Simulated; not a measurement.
Species: U3+. Configuration: [Rn] 5f3.

All-electron calculation, scalar-relativistic Kohn-Sham, exchange-only LDA, spin-polarised, spherical densities, finite nucleus; open shells are filled with parallel spins first (spin-orbit coupling, left out, can overturn this in heavy ions); Fermi nuclear charge, rms radius 5.8571 fm. Program: a radial shooting solver on a logarithmic mesh with Libxc functionals.

Energy parts (eV):
total: -760191.79
kinetic: 892698.47
electron-nucleus: -1921833.22
Hartree: 281121.69
exchange: -12178.72

Orbitals (lengths in bohr, moments of r in powers of bohr; <r^-3> diverges for s and p1/2; r(90%) holds 90 % of the orbital's charge):
orbital  occ.  eigenvalue (eV)  <r^-3>      <r>      <r^2>  r(90%)
1s up       1        -115853.5       -  0.01367  0.0002623  0.0253
1s down     1        -115853.5       -  0.01367  0.0002623  0.0253
2s up       1        -21682.60       -  0.05737   0.003918  0.0896
2s down     1        -21682.59       -  0.05737   0.003918  0.0896
2p up       3        -18039.54   47450  0.05341   0.003498  0.0874
2p down     3        -18039.53   47450  0.05341   0.003498  0.0874
3s up       1        -5490.022       -   0.1480    0.02509   0.217
3s down     1        -5489.759       -   0.1480    0.02509   0.217
3p up       3        -4478.117   11510   0.1522    0.02688   0.228
3p down     3        -4477.846   11510   0.1522    0.02688   0.228
3d up       5        -3595.131    1280   0.1384    0.02237   0.214
3d down     5        -3594.915    1280   0.1384    0.02237   0.214
4s up       1        -1413.445       -   0.3206     0.1159   0.458
4s down     1        -1413.245       -   0.3206     0.1159   0.458
4p up       3        -1082.615    3026   0.3452     0.1353   0.498
4p down     3        -1082.430    3026   0.3452     0.1353   0.498
4d up       5        -748.3713   306.7   0.3583     0.1477   0.530
4d down     5        -748.1682   306.7   0.3582     0.1476   0.530
4f up       7        -393.8454   68.44   0.3548     0.1474   0.550
4f down     7        -393.5570   68.45   0.3547     0.1473   0.550
5s up       1        -331.1236       -   0.6675     0.4980   0.942
5s down     1        -330.1087       -   0.6666     0.4966   0.941
5p up       3        -228.6424   717.0   0.7520     0.6347    1.07
5p down     3        -227.3147   721.0   0.7506     0.6323    1.07
5d up       5        -120.6987   58.82   0.8850     0.8895    1.29
5d down     5        -119.0194   59.29   0.8829     0.8855    1.29
5f up       3         -25.1572   5.680    1.413      2.420    2.26
5f down     0         -23.3263   5.604    1.435      2.516    2.32
6s up       1         -69.9303       -    1.464      2.390    2.07
6s down     1         -68.0134       -    1.470      2.411    2.09
6p up       3         -44.9288   120.5    1.782      3.557    2.55
6p down     3         -43.3457   117.2    1.798      3.622    2.58
6d up       0         -21.6570   6.067    2.553      7.366    3.74
6d down     0         -20.6896   5.681    2.603      7.663    3.82
7s up       0         -21.2861       -    3.274      11.89    4.60
7s down     0         -20.6283       -    3.317      12.21    4.67

The highest occupied level is 5f up at -25.157 eV. The density falls to 0.001 e/bohr^3 at r = 3.61 bohr. For comparison, the ionisation energy in NIST's Atomic Spectra Database is 37 eV (measured). In exact Kohn-Sham theory the highest level is minus the ionisation energy, but local and semilocal functionals leave it too shallow, through self-interaction and a potential that decays too fast; potentials with the right tail come closer. The spin density at the nucleus is -12.85 e/bohr^3 (1s 0.03, 2s -1.00, 3s -4.96, 4s 3.73, 5s -27.04, 6s 16.39). The electron density at the nucleus is 6.736e+06 e/bohr^3 (large components only). Spin moment in Bohr magnetons: 3. Summed over all electrons, <r^2> = 52.32 bohr^2, which gives a Langevin (diamagnetic) susceptibility term of -41.4 x 10^-6 cm^3/mol.

The run behind this took 0.43 s (wall time) on one thread (processor not recorded).
